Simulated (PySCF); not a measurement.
Molecule: `InChI=1S/4BrH.Zn/h4*1H;/q;;;;+2/p-4`.

Geometry:
```json
{"atom": "Br1", "x (Å)": "-1.949", "y (Å)": "-1.001", "z (Å)": "-1.157"}
{"atom": "Zn2", "x (Å)": "-0.005", "y (Å)": "0.016", "z (Å)": "-0.007"}
{"atom": "Br3", "x (Å)": "-0.368", "y (Å)": "2.454", "z (Å)": "0.309"}
{"atom": "Br4", "x (Å)": "2.044", "y (Å)": "-0.333", "z (Å)": "-1.353"}
{"atom": "Br5", "x (Å)": "0.295", "y (Å)": "-1.130", "z (Å)": "2.174"}
```

Total charge -2.

Geometry PBE0-D3(BJ)/def2-SVP throughout; GIAO in PySCF 2.14, gas phase, one conformer, non-relativistic; equivalent atoms averaged; functional PBE0.

**Question.** How do the absolute shieldings σ depend on the basis set? (ppm; last column core-seconds on shared hosts with different chips, so compare them loosely)

**Answer.** 
```csv
basis set,functions,Br1/Br3/Br4/Br5,Zn2,core-s
pcSseg-0,127,3035.5,1874.3,18
6-31G,135,2900.3,1981.3,18
cc-pVDZ,151,2814.5,1612.4,24
def2-SVP,159,2919.6,1900.8,20
6-31G*,162,2884.6,1978.0,24
aug-cc-pVDZ,203,2854.8,1580.6,47
pcSseg-1,209,2909.1,1620.9,43
def2-TZVP,240,2804.1,1601.2,41
cc-pVTZ,240,2820.3,1591.4,62
pcSseg-2,325,2828.0,1582.4,100
```

**Question.** Which nucleus moves most, in ppm?

**Answer.** Zn2 (Zn bonded to 4 Br): from 1580.6 ppm with aug-cc-pVDZ to 1981.3 ppm with 6-31G. The smallest spread is 231.5 ppm, at Br1/Br3/Br4/Br5.

**Question.** Taking the largest basis, pcSseg-2 (325 functions), as the yardstick, rank the others by their worst heavy-atom deviation.

**Answer.** cc-pVTZ 9.0 ppm (240 functions), def2-TZVP 23.9 ppm (240 functions), aug-cc-pVDZ 26.8 ppm (203 functions), cc-pVDZ 30.0 ppm (151 functions), pcSseg-1 81.1 ppm (209 functions), pcSseg-0 291.9 ppm (127 functions), def2-SVP 318.4 ppm (159 functions), 6-31G* 395.6 ppm (162 functions), 6-31G 398.9 ppm (135 functions).

Relativistic effects, spin–orbit coupling among them, are left out; they matter for Br and for the light atoms bonded to it.

A small basis that lands close on one nucleus may do so by chance; judge by the trend and by all nuclei.

Hardware used for the timed runs behind this: one thread of Intel Xeon Platinum 8488C (where recorded). Some machines were shared with other jobs.
